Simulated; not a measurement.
`CB(F)BCl` and `C[Se]B(C)F` differ in one atom or group.

PBE0-D4/def2-TZVP geometries, multiplicity 1. Each molecule was computed in one conformer, which needn't be the lowest.

Scalar relativity is left out up to krypton.

```csv
property,`CB(F)BCl`
HOMO–LUMO gap (ωB97M-V/def2-TZVPP) / eV,10.22
LUMO energy (B3LYP/def2-TZVPP) / eV,-2.03
size of the dipole moment (B3LYP/def2-TZVPP) / D,1.31
HOMO–LUMO gap (PBE/def2-TZVPP) / eV,3.59
size of the dipole moment (ωB97M-V/def2-TZVPP) / D,1.29
HOMO energy (ωB97M-V/def2-TZVPP) / eV,-10.03
```

What does the change do to each property? (Estimate.)

The program gave:
```csv
property,`C[Se]B(C)F`,shift
HOMO–LUMO gap (ωB97M-V/def2-TZVPP) / eV,10.89,0.67
LUMO energy (B3LYP/def2-TZVPP) / eV,-0.43,1.60
size of the dipole moment (B3LYP/def2-TZVPP) / D,2.53,1.22
HOMO–LUMO gap (PBE/def2-TZVPP) / eV,4.72,1.13
size of the dipole moment (ωB97M-V/def2-TZVPP) / D,2.51,1.22
HOMO energy (ωB97M-V/def2-TZVPP) / eV,-9.12,0.91
```

With PBE0 the HOMO rises by 0.81 eV and the LUMO rises by 1.62 eV, so the gap widens by about 0.81 eV. PBE moves the HOMO by 0.53 eV and ωB97M-V by 0.91 eV. The zero-point energy changes by 65.6 kJ/mol with +6 modes. Dipoles are sizes alone; their direction can turn.

B3LYP here is the variant with VWN-RPA as its local correlation; programs differ in this.

Spin–orbit coupling is left out; it splits and shifts lone-pair levels of the heavy atoms by tenths of an eV.

Positive LUMOs are unbound, so they and the gaps depend on the basis.

Wall times of runs on species here (9 to 11 atoms): PBE0-D4/def2-TZVPP single point (2 runs), 4.8 to 6 s each; B97M-V/def2-TZVPP single point (2 runs), 16 to 18 s each; wB97M-V/def2-TZVPP single point (2 runs), 18 to 22 s each; PBE0-D4/def2-TZVP relaxation (2 runs), 46 s to 5.4 min each; PBE0-D4/def2-TZVP vibrational analysis (2 runs), 3.1 to 5.4 min each. They ran on 2 to 4 threads of Arm Neoverse V1 (where recorded). Some hosts were shared with other jobs. The program was a development build.
